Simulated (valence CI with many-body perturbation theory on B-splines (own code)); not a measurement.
Es⁸⁵⁺: calculated level list

Method: relativistic CI+MBPT: four valence electrons over a frozen Dirac-Fock core [Ne], a basis of 11 s, 11 p, 10 d, 8 f, 5 g, 2 h functions for each j, with the one-electron correlation potential Σ1 (screened to all orders), the two-electron term Σ2, the three-electron term Σ3, Breit, model QED; selected single and double excitations, second order for the rest, scaled by the run's own slope (own B-spline code, finite nucleus).

No measured spectrum was set against this ion. As an estimate, large intervals hold to a few tenths of a per cent, small ones and those within an open d or f shell to about a per cent. Among the levels kept, up to 610 cm⁻¹ of a level comes from second order outside the variational space, and about a tenth of that is noise between levels of different J, which matters for small intervals.

Levels 1 to 45 of 165, with energies above the lowest level, (3s^2 3p1/2^2) J=0. "Leading %" is the weight of the configuration and term that name the level; weights of strongly mixed levels are sums over their largest components and can fall short, so below about 35 % the name and the second component can differ from the true leading terms, or belong to a minority configuration. In the jj column 3d3/2^4 stands for four electrons in 3d with j = 3/2.

| No. | Configuration | Term | J | E (× 10³ cm⁻¹) | Leading % | Leading jj | g |
| --- | --- | --- | --- | --- | --- | --- | --- |
| 1 | 3s²3p² | ³P | 0 | 0.00 | 67 | 3s^2 3p1/2^2 (100 %) |  |
| 2 | 3s²3p² | ³P | 1 | 12170 | 100 | 3s^2 3p1/2 3p3/2 (100 %) | 1.478 |
| 3 | 3s²3p² | ¹D | 2 | 12268 | 66 | 3s^2 3p1/2 3p3/2 (100 %) | 1.141 |
| 4 | 3s3p³ | ³P° | 2 | 14418 | 48 | 3s 3p1/2^2 3p3/2 (97 %) | 1.471 |
| 5 | 3s3p³ | ¹P° | 1 | 14675 | 22 | 3s 3p1/2^2 3p3/2 (70 %) | 1.028 |
| 6 | 3s²3p3d | ³F° | 2 | 14740 | 74 | 3s^2 3p1/2 3d3/2 (98 %) | 0.751 |
| 7 | 3s²3p3d | ³D° | 1 | 15356 | 36 | 3s^2 3p1/2 3d3/2 (70 %) | 0.908 |
| 8 | 3s3p²3d | ³D | 1 | 17046 | 48 | 3s 3p1/2^2 3d3/2 (100 %) | 0.460 |
| 9 | 3s3p²3d | ³D | 2 | 17139 | 30 | 3s 3p1/2^2 3d3/2 (100 %) | 1.087 |
| 10 | 3s²3p3d | ³P° | 2 | 17484 | 47 | 3s^2 3p1/2 3d5/2 (99 %) | 1.268 |
| 11 | 3s²3p3d | ³F° | 3 | 17513 | 47 | 3s^2 3p1/2 3d5/2 (100 %) | 1.086 |
| 12 | 3s3p²3d | ³D | 3 | 19737 | 39 | 3s 3p1/2^2 3d5/2 (100 %) | 1.316 |
| 13 | 3s3p²3d | ³D | 2 | 19909 | 26 | 3s 3p1/2^2 3d5/2 (100 %) | 1.032 |
| 14 | 3s²3p² | ³P | 2 | 24539 | 65 | 3s^2 3p3/2^2 (99 %) | 1.305 |
| 15 | 3s²3p² | ¹S | 0 | 24776 | 67 | 3s^2 3p3/2^2 (99 %) |  |
| 16 | 3s3p³ | ³D° | 2 | 26444 | 49 | 3s 3p1/2 3p3/2^2 (94 %) | 1.503 |
| 17 | 3s3p³ | ³D° | 3 | 26678 | 95 | 3s 3p1/2 3p3/2^2 (95 %) | 1.295 |
| 18 | 3s3p³ | ³P° | 0 | 26767 | 77 | 3s 3p1/2 3p3/2^2 (77 %) |  |
| 19 | 3s3p³ | ¹D° | 2 | 26911 | 45 | 3s 3p1/2 3p3/2^2 (59 %) | 1.100 |
| 20 | 3s3p³ | ³P° | 1 | 26949 | 24 | 3s 3p1/2 3p3/2^2 (68 %) | 1.228 |
| 21 | 3s3p³ | ³P° | 1 | 27128 | 34 | 3s 3p1/2 3p3/2^2 (99 %) | 1.310 |
| 22 | 3s²3p3d | ³F° | 3 | 27361 | 49 | 3s^2 3p3/2 3d3/2 (95 %) | 1.057 |
| 23 | 3s²3p3d | ³P° | 0 | 27497 | 77 | 3s^2 3p3/2 3d3/2 (77 %) |  |
| 24 | 3s²3p3d | ³P° | 1 | 27498 | 36 | 3s^2 3p3/2 3d3/2 (68 %) | 1.127 |
| 25 | 3s3p³ | ¹D° | 2 | 27521 | 31 | 3s^2 3p3/2 3d3/2 (54 %) | 1.043 |
| 26 | 3s3p²3d | ⁵F | 2 | 28886 | 36 | 3s 3p1/2 3p3/2 3d3/2 (88 %) | 1.082 |
| 27 | 3s3p²3d | ⁵D | 0 | 28942 | 77 | 3s 3p1/2 3p3/2 3d3/2 (97 %) |  |
| 28 | 3s3p²3d | ⁵D | 1 | 28966 | 48 | 3s 3p1/2 3p3/2 3d3/2 (100 %) | 1.084 |
| 29 | 3s3p²3d | ⁵F | 3 | 29035 | 40 | 3s 3p1/2 3p3/2 3d3/2 (99 %) | 1.099 |
| 30 | 3p⁴ | ³P | 2 | 29238 | 33 | 3p1/2^2 3p3/2^2 (50 %) | 1.245 |
| 31 | 3s3p²3d | ³G | 4 | 29241 | 33 | 3s 3p1/2 3p3/2 3d3/2 (99 %) | 1.119 |
| 32 | 3s3p²3d | ³F | 2 | 29383 | 49 | 3s 3p1/2 3p3/2 3d3/2 (83 %) | 0.900 |
| 33 | 3p⁴ | ¹S | 0 | 29426 | 38 | 3p1/2^2 3p3/2^2 (57 %) |  |
| 34 | 3s3p²3d | ³D | 3 | 29501 | 28 | 3s 3p1/2 3p3/2 3d3/2 (99 %) | 1.135 |
| 35 | 3s3p²3d | ³P | 1 | 29561 | 26 | 3s 3p1/2 3p3/2 3d3/2 (99 %) | 1.441 |
| 36 | 3s²3p3d | ³F° | 4 | 29585 | 99 | 3s^2 3p3/2 3d5/2 (99 %) | 1.225 |
| 37 | 3s3p²3d | ³G | 3 | 29589 | 33 | 3s 3p1/2 3p3/2 3d3/2 (99 %) | 1.019 |
| 38 | 3s3p²3d | ³D | 1 | 29603 | 46 | 3s 3p1/2 3p3/2 3d3/2 (99 %) | 0.945 |
| 39 | 3s3p²3d | ³D | 2 | 29647 | 18 | 3s 3p1/2 3p3/2 3d3/2 (80 %) | 1.252 |
| 40 | 3s²3p3d | ¹D° | 2 | 29713 | 44 | 3s^2 3p3/2 3d5/2 (99 %) | 1.198 |
| 41 | 3s²3d² | ³F | 2 | 29899 | 21 | 3s 3p1/2 3p3/2 3d3/2 (53 %) | 0.973 |
| 42 | 3s²3p3d | ³D° | 3 | 29933 | 67 | 3s^2 3p3/2 3d5/2 (98 %) | 1.204 |
| 43 | 3s3p²3d | ³D | 1 | 29950 | 36 | 3s 3p1/2 3p3/2 3d3/2 (99 %) | 0.991 |
| 44 | 3s²3d² | ³P | 0 | 29991 | 24 | 3s^2 3d3/2^2 (36 %) |  |
| 45 | 3s²3p3d | ¹P° | 1 | 30068 | 61 | 3s^2 3p3/2 3d5/2 (98 %) | 1.066 |

The ionisation energy to 3s²3p ²P°1/2 of the next ion comes out as 13814 eV (NIST: 13810 ± 220 eV (theoretical)). All 165 levels together are meant to be complete up to 46234 × 10³ cm⁻¹.

Cost: the calculation behind this needed 1.8 min of wall time on one thread of Arm Neoverse V1. The host was shared with other jobs, which can slow a run.
